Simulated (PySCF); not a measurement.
In(F)3(OH2) (F3H2InO), SMILES O.[F][In]([F])[F] (of its parts, which are bonded in the computed structure), neutral, multiplicity 1.

Geometry optimised at B3LYP-D3(BJ)/def2-SVP. A frequency run showed that this geometry is not a minimum. The structure was generated by enumeration; whether it is a known compound was not checked. The def2 effective core potentials stand for the cores of In; spin–orbit coupling is left out.

Two levels are set side by side: PBE/def2-TZVP (PySCF) and CAM-B3LYP/def2-TZVP (PySCF). Same geometry, gas phase. Differences are taken from unrounded values.

```
quantity                       PBE
---------------------------  -----
orbital gap (eV)              5.03
highest occupied level (eV)  -8.54
lowest empty level (eV)      -3.51
dipole moment (D)             3.56
mean polarisability (bohr³)   38.2
```

These are the PBE values. What does CAM-B3LYP give? (An estimate is asked for; the answer gives what the named calculation found.)


```csv
quantity,CAM-B3LYP,PBE minus CAM-B3LYP
orbital gap (eV),10.46,-5.43
highest occupied level (eV),-12.10,3.56
lowest empty level (eV),-1.64,-1.86
dipole moment (D),3.59,-0.04
mean polarisability (bohr³),34.3,3.9
```

PBE's occupied levels lie high since its potential decays too fast outside the molecule; exact exchange lowers them and widens the gap. PBE's more diffuse valence density responds more strongly to a field. Differences between two approximate levels are no errors against the true value.

Rough cost on one machine, each run with all the roots and properties that it gave: CAM-B3LYP against PBE within a factor of 2.
